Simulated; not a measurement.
Problem. The mean radii <r> (bohr) of the occupied orbitals of an atom or ion are listed with their occupations. Calculated with a radial shooting solver on a logarithmic mesh with Libxc functionals: scalar-relativistic Kohn-Sham, r2SCAN, spin-polarised, spherical densities, finite nucleus; meta-GGA in the generalised Kohn-Sham scheme; Fermi nuclear charge, rms radius of each element as measured or else 0.836 A^(1/3) + 0.57 fm.

| orbital | occ. | <r> |
|---|---|---|
| 1s down | 1 | 0.01366 |
| 1s up | 1 | 0.01366 |
| 2s down | 1 | 0.05732 |
| 2s up | 1 | 0.05732 |
| 2p down | 3 | 0.05340 |
| 2p up | 3 | 0.05340 |
| 3s up | 1 | 0.1478 |
| 3s down | 1 | 0.1478 |
| 3p up | 3 | 0.1520 |
| 3p down | 3 | 0.1520 |
| 3d up | 5 | 0.1384 |
| 3d down | 5 | 0.1384 |
| 4s up | 1 | 0.3201 |
| 4s down | 1 | 0.3202 |
| 4p up | 3 | 0.3445 |
| 4p down | 3 | 0.3446 |
| 4d up | 5 | 0.3578 |
| 4d down | 5 | 0.3578 |
| 4f up | 7 | 0.3548 |
| 4f down | 7 | 0.3547 |
| 5s up | 1 | 0.6698 |
| 5s down | 1 | 0.6685 |
| 5p up | 3 | 0.7531 |
| 5p down | 3 | 0.7512 |
| 5d up | 5 | 0.8851 |
| 5d down | 5 | 0.8827 |
| 6s up | 1 | 1.472 |
| 6s down | 1 | 1.485 |
| 6p up | 3 | 1.797 |
| 6p down | 3 | 1.821 |
| 5f up | 3 | 1.439 |
| 7s up | 1 | 3.693 |
| 7s down | 1 | 3.797 |

Name the element and its charge. Open shells, if any, are filled with parallel spins first.

Solution. Z = 92, uranium, charge +1: U+ in [Rn] 5f3 7s2. The 1s radius gives Z: for a bare nucleus <r> = (2 gamma + 1)/(2Z) with gamma = sqrt(1 - (Z/c)^2), 0.01349 bohr for Z = 92, and screening makes it slightly larger (0.01366 here). The occupations add up to 91, and the charge is Z minus that.

Cost: the calculation behind this took 0.34 s of wall time on one thread (processor not recorded).
